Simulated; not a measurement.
Reactions of CH$_{3}$BrF$_{2}$Sn (`[CH3][Sn]([F])([F])[Br]`).

Calculated with an electronic-structure code (gas phase, PBE0-D4/def2-TZVP geometries, no zero-point term in ΔE). CBS: MP2 limit from def2 TZ/QZ plus the TZ coupled-cluster correction, frozen cores. This one scheme is used for every species. Functionals use def2-TZVPP. Open shells (•) are unrestricted, without spin–orbit coupling. def2 core potentials past Kr. For Br, I, Sn outer-core shells are correlated without core-valence functions, which leaves a few kJ/mol of doubt a bond. Scalar relativity is left out up to krypton.

```json
{"reaction": "`[CH3][Sn]([F])([F])[Br]` + H–F → `[F][Sn]([F])([F])[Br]` + CH₄", "CCSD(T)/CBS(def2) (kcal/mol)": "-6.6"}
{"reaction": "`[CH3][Sn]([F])([F])[Br]` + CH₄ → `[CH3][Sn]([CH3])([F])[F]` + HBr", "CCSD(T)/CBS(def2) (kcal/mol)": "26.4"}
{"reaction": "`[CH3][Sn]([F])([F])[Br]` → F₂ + `[CH3][Sn][Br]`", "CCSD(T)/CBS(def2) (kcal/mol)": "166.2"}
{"reaction": "`[CH3][Sn]([F])([F])[Br]` → `[F][Sn][F]` + `CBr`", "CCSD(T)/CBS(def2) (kcal/mol)": "?"}
{"reaction": "`[CH3][Sn]([F])([F])[Br]` + HI → `[CH3][Sn]([F])([F])[I]` + HBr", "CCSD(T)/CBS(def2) (kcal/mol)": "-2.4"}
{"reaction": "`[CH3][Sn]([F])([F])[Br]` → `[CH3]`• + `[F][Sn]([F])[Br]`•", "CCSD(T)/CBS(def2) (kcal/mol)": "?"}
{"reaction": "`[CH3][Sn]([F])([F])[Br]` + SiH₄ → `[CH3][Sn]([F])([F])[SiH3]` + HBr", "CCSD(T)/CBS(def2) (kcal/mol)": "17.8"}
{"reaction": "`[CH3][Sn]([F])([F])[Br]` + HBr → `[F][Sn]([F])([Br])[Br]` + CH₄", "CCSD(T)/CBS(def2) (kcal/mol)": "-20.8"}
{"reaction": "`[CH3][Sn]([F])([F])[Br]` + H–F → `[CH3][Sn]([F])([F])[F]` + HBr", "CCSD(T)/CBS(def2) (kcal/mol)": "?"}
{"reaction": "`[CH3][Sn]([F])([F])[Br]` + HCl → `[F][Sn]([F])([Cl])[Br]` + CH₄", "CCSD(T)/CBS(def2) (kcal/mol)": "-16.5"}
```

Problem. Fill in the missing values. (An estimate is asked.)

Solution. The calculation gave: `[CH3][Sn]([F])([F])[Br]` → `[F][Sn][F]` + `CBr`: +27.1 kcal/mol; `[CH3][Sn]([F])([F])[Br]` → `[CH3]`• + `[F][Sn]([F])[Br]`•: +76.7 kcal/mol; `[CH3][Sn]([F])([F])[Br]` + H–F → `[CH3][Sn]([F])([F])[F]` + HBr: +12.4 kcal/mol.

Largest T1 diagnostic: 0.017, for `[F][Sn][F]`.

Wall times of runs on species here (2 to 11 atoms): PBE0-D4/def2-TZVPP single point (20 runs), 0.15 to 5 s each on 2 to 4 threads; CCSD(T)/def2-TZVPP single point (20 runs), 0.25 s to 5.5 min each on 2 to 4 threads, plus one NVIDIA H100 GPU for one of the runs; PBE0-D4/def2-TZVP relaxation (20 runs), 0.65 to 36 s each on 2 to 4 threads, plus one NVIDIA H100 GPU for one of the runs; PBE0-D4/def2-TZVP vibrational analysis (19 runs), 1.2 s to 2.6 min each on 2 to 4 threads. They ran on various AMD EPYC and Arm Neoverse processors (where recorded). Some hosts and some GPUs were shared, so the times are rough. The program was a development build.
